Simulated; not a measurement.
Polarisabilities and homonuclear dispersion coefficients (atomic units). Code: a radial shooting solver on a logarithmic mesh with Libxc functionals. Model: scalar-relativistic Kohn-Sham, LDA (Slater exchange, Perdew-Wang correlation), spin-polarised, spherical densities, finite nucleus; open shells are filled with parallel spins first (spin-orbit coupling, left out, can overturn this in heavy ions); Fermi nuclear charge, rms radius of each element as measured or else 0.836 A^(1/3) + 0.57 fm. Response by self-consistent Sternheimer equations with the Hartree and adiabatic LDA kernel, the relativistic mass of each level held fixed and spin-orbit coupling left out. For heavy and open-shell atoms this level of theory can miss by tens of per cent. "Uncoupled" leaves out the induced potential. Quadrupole and octupole values are given only where no p, d or f shell is open.

species      configuration  alpha1 (bohr^3)  alpha1, uncoupled     C6  recommended alpha1
Eu3+              [Xe] 4f6            6.059              11.31  34.39                   -
Cl            [Ne] 3s2 3p5            15.84              23.76  100.8        14.6 +/- 0.1
Db       [Rn] 5f14 6d3 7s2            75.78              155.6  969.8            42 +/- 4
Pb                [Hg] 6p2            66.84              94.61  768.4            47 +/- 3
Ge       [Ar] 3d10 4s2 4p2            44.39              61.85  381.3            40 +/- 1
W        [Xe] 4f14 5d4 6s2            66.49              136.6  803.6           68 +/- 15
N             [He] 2s2 2p3            8.191              10.18  28.01         7.4 +/- 0.2

Recommended values: Schwerdtfeger and Nagle, table of static dipole polarisabilities (2023 update), measured or computed.

Timing: 7 timed runs behind this took 0.42 to 4.7 s of wall time each (median 2.5 s), on one thread (processor not recorded).
